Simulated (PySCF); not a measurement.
CH9GeOPSi.
Structure used (PBE0-D3(BJ)/def2-SVP), in Å, numbered top down from 1:
```xyz
14
CH9GeOPSi angstrom
C     -2.032   -0.526   -0.309
Si    -1.067   -0.212    1.264
O      0.046    1.007    1.060
Ge     1.429    1.287   -0.023
P      2.934   -0.479   -0.008
H     -2.549    0.388   -0.639
H     -2.791   -1.308   -0.148
H     -1.374   -0.860   -1.127
H     -1.987    0.214    2.359
H     -0.375   -1.475    1.681
H      2.106    2.562    0.502
H      0.898    1.483   -1.458
H      1.921   -1.449   -0.286
H      2.834   -0.651    1.406
```

Theory: PBE0-D3(BJ)/def2-SVP geometry optimisation, gas phase (PySCF 2.14.0).

Take the most abundant isotopes and a rigid rotor. The values belong to one conformer with, in the numbering `[CH3:1][SiH2:2][O:3][GeH2:4][PH2:5]`, C1–Si2–O3–Ge4 -58°, Si2–O3–Ge4–P5 -53°, O3–Ge4–P5–H 53° and -41°.

(1) What are A, B and C (cm⁻¹)?

(2) What kind of rotor is it?

(3) What does the inertial defect say?

(4) Give the other two planar moments, Paa and Pbb, and the rms extents of the mass along the axes.

(5) Where do the levels up to J = 3 lie, in MHz?

(6) Predict some low-J microwave lines.

(7) Estimate the classical rotational partition function at 25 K, 200 K and 298.15 K.

Results:

(1) Ia = 167.83, Ib = 490.56, Ic = 559.25 u·Å²; 505379 MHz·u·Å²/I gives 3011, 1030 and 903.7 MHz, that is A = 0.10044, B = 0.03436, C = 0.03014 cm⁻¹.

(2) An asymmetric top. Ray's parameter κ = (2B − A − C)/(A − C) = -0.880; −1 is the prolate and +1 the oblate limit.

(3) Not planar: Δ = Ic − Ia − Ib = -99.15 u·Å². For a rigid frame Δ = −2 Σ m c², so Σ m c² = 49.57 u·Å² lies off the ab plane: 15.87 from hydrogen and 33.70 from heavier atoms. The atom farthest from that plane is 1.91 Å away.

(4) Paa = Σ m a² = (Ib + Ic − Ia)/2 = 440.99 and Pbb = Σ m b² = (Ia + Ic − Ib)/2 = 118.26 u·Å². With the mass M = 169.94 u, the rms extents √(P/M) along a, b and c are 1.61, 0.83, 0.54 Å.

(5) Above 0(0,0):
J = 1: 1(0,1) 1934, 1(1,1) 3915, 1(1,0) 4041
J = 2: 2(0,2) 5796, 2(1,2) 7656, 2(1,1) 8036, 2(2,1) 13979, 2(2,0) 13985
J = 3: 3(0,3) 11574, 3(1,3) 13264, 3(1,2) 14023, 3(2,2) 19780, 3(2,1) 19810, 3(3,1) 30006, 3(3,0) 30006

(6) The dipole components are |μa| = 0.25 D, |μb| = 0.25 D, |μc| = 0.94 D. Intensities carry the squares of the components, which stand as 0.07 : 0.07 : 1.00 (a : b : c). Some lines, for components of 0.1 D or more:

```tsv
type	branch	J(Ka,Kc)	MHz	lower level (cm⁻¹)
a	Q	2(1,1) ← 2(1,2)	380	0.255
c	Q	2(1,2) ← 2(0,2)	1860	0.193
b	Q	3(1,2) ← 3(0,3)	2449	0.386
a	R	3(1,3) ← 2(1,2)	5608	0.255
b	Q	3(2,1) ← 3(1,2)	5786	0.468
c	Q	2(2,1) ← 2(1,1)	5943	0.268
b	Q	2(2,0) ← 2(1,1)	5949	0.268
c	R	2(1,1) ← 1(0,1)	6102	0.065
c	R	2(2,0) ← 1(1,0)	9943	0.135
c	R	3(2,1) ← 2(1,1)	11774	0.268
```

(7) Point group C1, symmetry number σ = 1; q = (√π/σ)·√((kT/h)³/(ABC)), k/h = 20836.6 MHz/K: 12600 at 25 K, 285000 at 200 K, 518000 at 298.15 K.

Stationary, but not proved a minimum. Constants of a rigid frame at the computed geometry: no zero-point averaging, no centrifugal distortion. A rigid rotor knows nothing of internal rotation, which can split or shift real lines.

Time and hardware: the PBE0-D3(BJ)/def2-SVP geometry optimisation behind this (14 atoms in its input) took 1.9 min (wall time) on one thread of Arm Neoverse V1, with a peak memory of 0.55 GiB. The host was shared, so the time is rough.
